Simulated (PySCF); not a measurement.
Two species compared at the same levels of theory.

First species: Hf(1,3-C5H3Me2)Cl3, C7H9Cl3Hf (singlet state).
SMILES: `C[c]12->[Hf+]345([Cl])([Cl])([Cl])<-[cH]1[cH]->3[c-]->4(C)[cH]->52`

Second species: CH10SSi4.
SMILES: `[SiH2]1[SiH](SC)[SiH2][SiH2]1`

Levels: B3LYP/def2-SVPD for HOMO energy, LUMO energy, HOMO–LUMO gap and static isotropic polarisability; TDDFT B3LYP/def2-SVPD for lowest singlet excitation; TDA B3LYP/def2-SVPD for lowest triplet excitation (Tamm–Dancoff). Geometries: PBE0-D3(BJ)/def2-SVP. All species are isolated and taken at one optimised geometry (atoms past krypton carry core potentials, spin–orbit coupling is left out); the electronic structure was computed with PySCF and density fitting.

The conformers computed, where there is a choice (atom-mapped SMILES and torsion angles):
- `[CH3:1][S:2][SiH:3]1[SiH2:4][SiH2:5][SiH2:6]1`: C1–S2–Si3–Si4 155°

Task: Which of the two has the higher HOMO–LUMO gap, and by how much?

Result: The second: 5.51 eV against 5.42 eV, a difference of 0.09 eV.

Task: Which of the two has the higher HOMO energy, and by how much?

Result: The second: -6.62 eV against -7.30 eV, a difference of 0.68 eV.

Task: Which of the two has the higher S1 energy, and by how much?

Result: The second: 4.62 eV against 4.44 eV, a difference of 0.18 eV.

Task: Which of the two has the higher LUMO energy, and by how much?

Result: The second: -1.11 eV against -1.88 eV, a difference of 0.77 eV.

Task: Which has the higher T1 energy?

Result: The second: 4.30 eV against 4.05 eV, a difference of 0.25 eV.

Task: Which has the higher static isotropic polarisability?

Result: The first: 155.9 au against 154.9 au, a difference of 1.0 au.

On the first: The polarisability is 23.10 Å³ as a volume (1 au = 0.148185 Å³). In wavenumbers S1 is 35800 cm⁻¹ (1 eV = 8065.54 cm⁻¹). Atoms past krypton carry effective core potentials; spin–orbit coupling is left out.

On the second: S1 lies 0.89 eV below the HOMO–LUMO gap; its leading configuration is HOMO→LUMO, weight 0.96. The principal polarisabilities are 137.0, 154.2 and 173.4 au; their mean is the isotropic value.

Time and hardware: of two timed runs behind this (TDDFT B3LYP/def2-SVPD; inputs of 16 to 20 atoms), the shorter took 3.4 min of wall time and the longer 3.8 min, on one thread of AMD EPYC (where recorded). Some hosts were shared with other jobs.
